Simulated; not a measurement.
Results at the PBE0-D4/def2-TZVP geometry: size of the dipole moment (B3LYP/def2-TZVPP) 1.03 D; ideal-gas entropy at 298 K and 1 bar (rigid rotor, harmonic PBE0-D4/def2-TZVP) 300 J/(mol·K); size of the dipole moment (ωB97M-V/def2-TZVPP) 1.00 D.

Each molecule was computed in one conformer, which needn't be the lowest.

(1) Which molecule gave them?
A. `N[SiH]N`•
B. `[CH2][GeH3]`•
C. `[NH][SiH2]N`•
D. `[CH2][Si](N)(F)F`•

Results:

(1) A. The others give `[NH][SiH2]N`•: 0.44, 302, 0.39; `[CH2][GeH3]`•: 0.50, 297, 0.50; `[CH2][Si](N)(F)F`•: 2.52, 347, 2.51.

B3LYP here is the variant with VWN-RPA as its local correlation; programs differ in this.

Wall times of runs on species here: PBE0-D4/def2-TZVP vibrational analysis (4 runs), 51 s to 2 min each. They ran on 2 to 4 threads (processor not recorded). Development build of the program.
